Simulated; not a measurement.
A geometry relaxed with PBE0-D3(BJ)/def2-TZVP, charge 0, multiplicity 3:

```xyz
3

C     -0.2399     0.3656     0.0000
Cl     1.3449    -0.0793     0.0000
H     -1.1051    -0.2863     0.0000
```

Question: Write the SMILES and the bond lengths and angles.

Answer: `[CH]Cl`
Bonded distances (Å): C1–Cl2 1.646, C1–H3 1.083. Bond angles (°): Cl2–C1–H3 127.3.
